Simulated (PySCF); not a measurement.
**A series of related compounds**

GIAO PBE0/pcSseg-1 with x2c-TZVPall-2c (s decontracted) on the heavy atoms, X2C, PBE0-D3(BJ)/def2-SVP geometries, gas phase, PySCF. M is the heaviest atom of each compound, L the lightest kind of atom bonded to it; the spin change is spin–orbit less spin-free X2C; one conformer each, equivalent atoms averaged; a dash stands where the basis or a missing run makes a value unusable.

Known, with spin–orbit coupling:
| compound | M | σ(M), ppm | L | σ(L), ppm | spin change at L, ppm | size of Vzz(M), au | ρ(M) less the first compound's, bohr⁻³ |
| --- | --- | --- | --- | --- | --- | --- | --- |
| AuCl3(NCMe) | Au | 9365 | N | 37.4 | -17.7 | 0.78 | – |

Question: Fill in the table for: AuCl3(PMe3); AuCl3(SMe2); AuCl3(AsH3).

Answer: 
| compound | M | σ(M), ppm | L | σ(L), ppm | spin change at L, ppm | size of Vzz(M), au | ρ(M) less the first compound's, bohr⁻³ |
| --- | --- | --- | --- | --- | --- | --- | --- |
| AuCl3(PMe3) | Au | 9668 | – | – | – | 2.20 | +9.3 |
| AuCl3(SMe2) | Au | 9805 | – | – | – | 0.64 | +2.4 |
| AuCl3(AsH3) | Au | 9778 | – | – | – | 1.34 | +5.2 |

Cost: 8 timed runs behind this (inputs of 8 to 17 atoms) took 3.1 to 19 min of wall time each (median 8.8 min), on one thread of Arm Neoverse V2. The hosts were shared with other jobs.
